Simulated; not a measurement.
Saddle point of C$_{4}$H$_{11}$AlO, singlet (C₄H₁₁AlO ([CH3][CH]([CH3])[Al]([CH3])[OH]) → CH₅AlO ([CH3][AlH][OH]) + C₃H₆ (C=CC); bonds formed: Al1–H5; bonds broken: Al1–C2, C4–H5), PBE0-D4/def2-TZVP structure:

Al1  (0.458, 0.925, 0.516)
C2  (0.514, -0.686, -0.877)
C3  (-0.537, -1.743, -0.664)
C4  (0.264, 0.450, -1.660)
H5  (-0.097, 1.829, -0.782)
C6  (-0.969, 0.597, 1.811)
O7  (2.042, 1.483, 0.864)
H8  (1.555, -0.990, -0.800)
H9  (-0.414, -2.260, 0.290)
H10  (-0.510, -2.503, -1.453)
H11  (-1.541, -1.309, -0.665)
H12  (1.084, 0.970, -2.143)
H13  (-0.698, 0.582, -2.144)
H14  (-0.827, -0.350, 2.338)
H15  (-0.999, 1.393, 2.560)
H16  (-1.947, 0.563, 1.323)
H17  (2.622, 1.047, 1.484)
(Å)

Energies are electronic, without zero-point energy. Barriers and step energies count from the start structure reached by relaxing down the imaginary mode; all methods use the PBE0-D4 structures, on which another method's saddle can fall below an end. Basis: def2-TZVPP, with def2-QZVPP for the basis limit; cores frozen in the correlated methods. B3LYP uses VWN-RPA correlation. Extrapolation: Hartree–Fock as exp(−7.88 √X), correlation as X^−2.97.

```tsv
method	barrier (eV)	step energy (eV)
SPW92	1.357	0.898
PBE-D4	1.438	0.793
BLYP-D4	1.487	0.646
r2SCAN-D4	1.465	0.771
B97M-V	1.498	0.681
PBE0-D4	?	0.856
B3LYP-D4	1.603	0.715
r2SCAN0-D4	1.593	0.828
BHLYP-D4	1.764	0.759
CAM-B3LYP-D4	1.708	0.784
wB97X-V	1.726	0.835
wB97M-V	1.674	0.773
B2PLYP	1.688	0.790
PBE-QIDH	?	0.909
RPA on PBE	1.653	0.770
HF	?	0.672
MP2	1.774	0.860
CCSD	1.797	0.796
CCSD(T)	1.710	0.773
```

**Question.** Fill in the withheld barriers. (To be estimated.)

**Answer.** By the calculation: PBE0-D4 1.585; PBE-QIDH 1.723; HF 1.996 eV. Each is the energy of the saddle less that of the start structure, by the same method.

For comparison, the barrier by CCSD(T) at an estimated basis limit (MP2 extrapolated from triple and quadruple zeta, plus CCSD(T) − MP2 in triple zeta) is 1.704 eV.

T1 diagnostic: at most 0.014.

Such eliminations are a main way in which metal alkyl precursors decompose in metal-organic vapour deposition.

Labels in which every atom is bracketed show which atoms are joined, not bond orders.

For scale, one of the runs: CCSD(T)/def2-TZVPP, 351 basis functions, launched by `dft run in.yaml --threads 2 --pin off --events-out ev --progress --plain --max-ram 32768MiB --backend cuda --devices 0, --max-vram 18GiB`. The run took 25 s on 2 CPU threads of an AMD EPYC 7R13 and a share of one NVIDIA H100 (shared host), with 0.85 GiB of host memory at its peak.
